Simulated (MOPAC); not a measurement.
MOPAC input (AM1):

```
AM1 FORCE THERMO(298,298) PRECISE LET CHARGE=1 GEO-OK AUX(PRECISION=9) THREADS=1
FGe

F     0.00000000 1    0.00000000 1   -1.27828881 1
Ge    0.00000000 1    0.00000000 1    0.33181845 1
```

Output:

```
 *******************************************************************************
 **                                                                           **
 **                              MOPAC v23.2.5                                **
 **                                                                           **
 *******************************************************************************
 ** MOPAC's Digital Object Identifier: https://doi.org/10.5281/zenodo.6511958 **
 **                                                                           **
 ** Please cite the open-source release paper for use of this MOPAC version:  **
 ** J. E. Moussa and J. J. P. Stewart (2026)                                  **
 ** MOPAC: An open-source semiempirical molecular orbital program             **
 ** J. Open Source Softw., 11(119), 8025, https://doi.org/10.21105/joss.08025 **
 *******************************************************************************

                              AM1 CALCULATION RESULTS

 *******************************************************************************
 *  AM1        - The AM1 Hamiltonian to be used
 *  GEO-OK     - OVERRIDE INTERATOMIC DISTANCE AND OTHER SAFETY CHECKS
 *
 *
 *
 *                 CHARGE ON SYSTEM = +1
 *
 *
 *
 *  LET        - OVERRIDE SOME SAFETY CHECKS
 *  PRECISE    - TIGHTER CRITERIA TO BE USED
 *  FORCE      - FORCE CALCULATION SPECIFIED
 *  AUX        - OUTPUT AUXILIARY INFORMATION
 *  THERMO     - THERMODYNAMIC QUANTITIES TO BE CALCULATED
 *******************************************************************************
AM1 FORCE THERMO(298,298) PRECISE LET CHARGE=1 GEO-OK AUX(PRECISION=9) THREADS=1
 FGe

   ATOM   CHEMICAL          X               Y               Z
  NUMBER   SYMBOL      (ANGSTROMS)     (ANGSTROMS)     (ANGSTROMS)

     1       F          0.00000000  *   0.00000000  *  -1.27828881  *
     2      Ge          0.00000000  *   0.00000000  *   0.33181845  *

          CARTESIAN COORDINATES

    NO.       ATOM           X           Y           Z

     1         F          0.0000      0.0000     -1.2783
     2        Ge          0.0000      0.0000      0.3318

  F: (AM1): M.J.S. DEWAR AND E. G. ZOEBISCH, THEOCHEM, 180, 1 (1988).
 Ge: (AM1): M.J.S.Dewar and C.Jie, Organometallics, 8, 1544, (1989)

           Empirical Formula: F Ge  =     2 atoms

      MOLECULAR POINT GROUP   :   C*v

      RHF CALCULATION, NO. OF DOUBLY OCCUPIED LEVELS = 5

          HEAT OF FORMATION =     142.642444 KCALS/MOLE

          CARTESIAN COORDINATE DERIVATIVES

   NUMBER  ATOM         X            Y            Z

     1       F     -0.015803     0.000000     0.000000
     2      Ge      0.015803     0.000000     0.000000

 DIPOLE           X         Y         Z       TOTAL
 POINT-CHG.    10.834     0.000    -0.000    10.834
 HYBRID        -2.769     0.000     0.000     2.769
 SUM            8.065     0.000    -0.000     8.065

          GRADIENT NORM =   0.02235

          MOLECULAR WEIGHT =   91.59

          ROTATIONAL CONSTANTS IN CM(-1)

          A =    0.00000000   B =    0.43185060   C =    0.43185060

           PRINCIPAL MOMENTS OF INERTIA IN UNITS OF 10**(-40)*GRAM-CM**2

          A =        0.0000   B =       64.8205   C =       64.8205

          ORIENTATION OF MOLECULE IN FORCE CALCULATION

    NO.       ATOM         X         Y         Z

     1          F      -1.2761    0.0000    0.0000
     2         Ge       0.3340    0.0000   -0.0000

    FIRST DERIVATIVES WILL BE USED IN THE CALCULATION OF SECOND DERIVATIVES

    FOR POINT-GROUP C*v  THERE ARE  84 UNIQUE SYMMETRY FUNCTIONS.

(To convert to Hartree/Bohr^2, multiply by (10^(-21) x N x a0^2)/(4.184 x 627.51) =  0.0642)

           FORCE MATRIX IN MILLIDYNES/ANGSTROM

                  F  1      Ge  2
 ------------------------------
     F    1   7.393979
    Ge    2   7.393931   7.393884

          HEAT OF FORMATION =     142.642444 KCALS/MOLE

          ZERO POINT ENERGY       1.305 KCAL/MOL

           NORMAL COORDINATE ANALYSIS (Total motion = 1 Angstrom)

   Root No.       1

                 1 Sig

                 912.9

           1    0.7926
           2   -0.0000
           3   -0.0000
           4   -0.2074
           5   -0.0000
           6    0.0000

           MASS-WEIGHTED COORDINATE ANALYSIS (NORMAL COORDINATES)

   Root No.       1

                 1 Sig

                 912.9

           1    0.8903
           2   -0.0000
           3   -0.0000
           4   -0.4554
           5    0.0000
           6    0.0000

          DESCRIPTION OF VIBRATIONS

 VIBRATION          1    1Sig        ATOM PAIR     ENERGY CONTRIBUTION    RADIAL
 FREQUENCY           912.93         F 1 -- Ge2        +100.0% (100.0%)    100.0%
 TRANSITION DIPOLE   2.7600
 TRAVEL (Ang.)       0.0700
 REDUCED MASS       15.0575
 EFFECTIVE MASS     27.2682
 FORCE CONSTANT      7.3939

      SYMMETRY NUMBER FOR POINT-GROUP C*v =  1

          SYSTEM IS A GROUND STATE

 FGe

          MOLECULE IS LINEAR

          THERE ARE  1 GENUINE VIBRATIONS IN THIS SYSTEM
          THIS THERMODYNAMICS CALCULATION IS LIMITED TO
          MOLECULES WHICH HAVE NO INTERNAL ROTATIONS

                    CALCULATED THERMODYNAMIC PROPERTIES
                                          *
   TEMP. (K)   PARTITION FUNCTION   H.O.F.    ENTHALPY  HEAT CAPACITY ENTROPY
                                   KCAL/MOL   CAL/MOLE    CAL/K/MOL  CAL/K/MOL

 298.00  VIB.     0.1012D+01                    32.1922     0.4820     0.1324
         ROT.     0.4796D+03                   592.1869     1.9872    14.2542
         INT.     0.4855D+03                   624.3791     2.4692    14.3866
         TRA.     0.8474D+27                  1480.4672     4.9680    39.4539
         TOT.                      142.642    2104.8463     7.4372    53.8404

   *: NOTE: HEATS OF FORMATION ARE RELATIVE TO THE
            ELEMENTS IN THEIR STANDARD STATE AT 298K
              (=  Standard Enthalpy of Formation).

            Hvib:  Zero-point energy is not included.
                   frequencies of less than zero cm-1 are not included.
            Hrot = (3/2)RT
            Htra = (3/2)RT + pV = (5/2)RT

            Heat capacity is Cp, not Cv

          For more information, see: HTTP://OpenMOPAC.net/Manual/thermochemistry.html

           FORCE CONSTANT IN CARTESIAN COORDINATES (Millidynes/A)

    ATOM   CHEMICAL       X               Y               Z
   NUMBER   SYMBOL  FORCE CONSTANT  FORCE CONSTANT  FORCE CONSTANT

      1       F        7.393932        0.000435        0.000435
      2      Ge        7.393931        0.000435        0.000435

 **********************
 *                    *
 * JOB ENDED NORMALLY *
 *                    *
 **********************

 == MOPAC DONE ==
```

The dipole moment of an ion depends on the origin.
